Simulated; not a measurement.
The numbers below are computed, except where a source is named.
Species: the magnesium ion Mg10+. Configuration: [He].

Level of theory: scalar-relativistic Kohn-Sham, SOGGA, spin-polarised, spherical densities, finite nucleus; Fermi nuclear charge, rms radius 3.057 fm (a radial shooting solver on a logarithmic mesh with Libxc functionals).

Energy parts (hartree):
| part | energy |
|---|---|
| total | -136.44584 |
| kinetic | 136.90440 |
| electron-nucleus | -281.04709 |
| Hartree | 14.55353 |
| exchange-correlation | -6.85668 |

Orbitals (lengths in bohr, moments of r in powers of bohr; r(90%) holds 90 % of the orbital's charge):
orbital  occ.  eigenvalue (hartree)  r(90%)     <r>
1s          2             -61.94982   0.230  0.1292

The highest occupied level is 1s at -1685.7 eV. For comparison, the ionisation energy in NIST's Atomic Spectra Database is 1761.8 eV (theoretical). In exact Kohn-Sham theory the highest level is minus the ionisation energy, but local and semilocal functionals leave it too shallow, through self-interaction and a potential that decays too fast; potentials with the right tail come closer. The electron density at the nucleus is 1102 e/bohr^3 (large components only). The density falls to 0.001 e/bohr^3 at r = 0.60 bohr.

Timing: the calculation behind this took 0.04 s of wall time on one thread (processor not recorded).
